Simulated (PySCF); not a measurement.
`O=CO[C@H]1[C@@H](O)[C@@H]1F`, C$_{4}$H$_{5}$FO$_{3}$

Molfile (atoms numbered from 1):
```
C4H5FO3
     RDKit          3D

 13 13  0  0  0  0  0  0  0  0999 V2000
    2.6385   -0.0335    1.1306 O   0  0  0  0  0  0  0  0  0  0  0  0
    2.3081   -0.1069   -0.0117 C   0  0  0  0  0  0  0  0  0  0  0  0
    1.0646   -0.1319   -0.4819 O   0  0  0  0  0  0  0  0  0  0  0  0
    0.0114   -0.0636    0.4580 C   0  0  1  0  0  0  0  0  0  0  0  0
   -1.2328    0.6810    0.0318 C   0  0  1  0  0  0  0  0  0  0  0  0
   -1.2964    1.3396   -1.1750 O   0  0  0  0  0  0  0  0  0  0  0  0
   -1.2391   -0.8228    0.1000 C   0  0  2  0  0  0  0  0  0  0  0  0
   -1.9154   -1.4354    1.1054 F   0  0  0  0  0  0  0  0  0  0  0  0
    2.9965   -0.1678   -0.8695 H   0  0  0  0  0  0  0  0  0  0  0  0
    0.3441   -0.0304    1.4883 H   0  0  0  0  0  0  0  0  0  0  0  0
   -1.7780    1.2227    0.7940 H   0  0  0  0  0  0  0  0  0  0  0  0
   -0.6449    0.9635   -1.7803 H   0  0  0  0  0  0  0  0  0  0  0  0
   -1.2609   -1.4141   -0.8074 H   0  0  0  0  0  0  0  0  0  0  0  0
  1  2  2  0
  2  3  1  0
  3  4  1  0
  4  5  1  0
  5  6  1  0
  5  7  1  0
  7  8  1  0
  7  4  1  0
  2  9  1  0
  4 10  1  1
  5 11  1  1
  6 12  1  0
  7 13  1  6
M  END
```

Method: TDDFT BHandHLYP/def2-SVPD circular dichroism and optical rotation, one conformer, gas phase (PySCF). Geometry: GFN2-xTB.

The molecule is flexible and this is one conformer; a measurement averages over conformers. States above about 9.4 eV (minus the energy of the highest occupied orbital) lie near or above the ionisation threshold and depend on the basis.

Question: Draw the ECD and absorption spectra from the lowest 16 states, each a Gaussian of half-width 0.2 eV at 1/e height.

Answer: 
| E (eV) | λ (nm) | Δε (L mol⁻¹ cm⁻¹) | ε (L mol⁻¹ cm⁻¹) |
| --- | --- | --- | --- |
| 5.69 | 218 | 0.00 | 0.244 |
| 5.84 | 212 | +0.04 | 5.91 |
| 5.99 | 207 | +0.33 | 46.5 |
| 6.14 | 202 | +0.84 | 119 |
| 6.29 | 197 | +0.69 | 98.4 |
| 6.44 | 193 | +0.19 | 26.5 |
| 6.59 | 188 | +0.02 | 2.32 |
| 6.74 | 184 | 0.00 | 0.289 |
| 6.89 | 180 | -0.01 | 5.98 |
| 7.04 | 176 | -0.10 | 51.8 |
| 7.19 | 172 | -0.27 | 146 |
| 7.34 | 169 | -0.19 | 156 |
| 7.49 | 166 | +1.23 | 591 |
| 7.64 | 162 | +9.57 | 4510 |
| 7.79 | 159 | +22.46 | 12600 |
| 7.94 | 156 | +16.00 | 13000 |
| 8.09 | 153 | +1.23 | 6300 |
| 8.24 | 150 | -5.45 | 2060 |
| 8.39 | 148 | -8.40 | 974 |
| 8.54 | 145 | +2.37 | 893 |
| 8.69 | 143 | +8.99 | 597 |
| 8.84 | 140 | -2.15 | 761 |
| 8.99 | 138 | -14.78 | 2140 |
| 9.14 | 136 | -19.75 | 3620 |
| 9.29 | 133 | -28.74 | 3950 |
| 9.44 | 131 | -25.47 | 3570 |

Δε uses R in velocity form, ε uses f in length form. Only the states computed contribute, so the short-wavelength end is incomplete.

The sign of the CD band at 171 nm isn't settled: the length form gives the opposite one.

The PySCF run behind this (13 atoms in its input) took 35 s of wall time on one thread of AMD EPYC 9R45, with a peak memory of 0.86 GiB. The host was shared, so the time is rough.
